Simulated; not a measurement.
Input (B2PLYP/def2-TZVPD):

Input:
```yaml
crystal:
  periodic: [false, false, false]
  atoms:
    - {symbol: Sc, position_ang: [-0.00000000, -0.00000000, -0.45833916]}
    - {symbol: O, position_ang: [0.00000000, 0.00000000, 1.20314028]}
basis:
  gaussian:
    orbitals: def2-TZVPD
hamiltonian:
  xc: {name: B2PLYP}
total_charge: -1
magnetization: {spin_polarized: false}
correlation: {electrons: outside_noble_gas}
```

End of the output:

```
WARN dft: RAYON_NUM_THREADS=1 ignored (pool sized by the plan → 1); use --threads N
Functional definition: B2PLYP
integrals: 0.04 GiB planned
688 factors; integrals over basis functions are off by at most 1.1e-3 eV
mean field: 0.26 GiB planned
mean field evaluation 1: about -22737.8567 eV, gradient 9.6e0 eV
mean field evaluation 2: about -22737.8588 eV, gradient 9.6e0 eV
mean field evaluation 4: about -22738.1421 eV, gradient 2.7e0 eV
mean field evaluation 8: about -22738.1575 eV, gradient 2.3e-1 eV
mean field evaluation 16: about -22738.1578 eV, gradient 3.2e-5 eV
mean field -22738.15782349 eV, -835.6118875362 hartree, gradient 4.1e-6 eV, S^2 0.000000; 0 other end points of the search recorded, 0 dependent functions left out
10 core orbitals not correlated
reference -22738.15794243 eV, -835.6118919074 hartree; 5, 5 occupied and 73, 73 virtual orbitals, 688 factors
second order -12.38281381 eV of doubles, -0.00000000 eV of singles
Total energy: -22741.50130216 eV, -835.7347581112 hartree
```
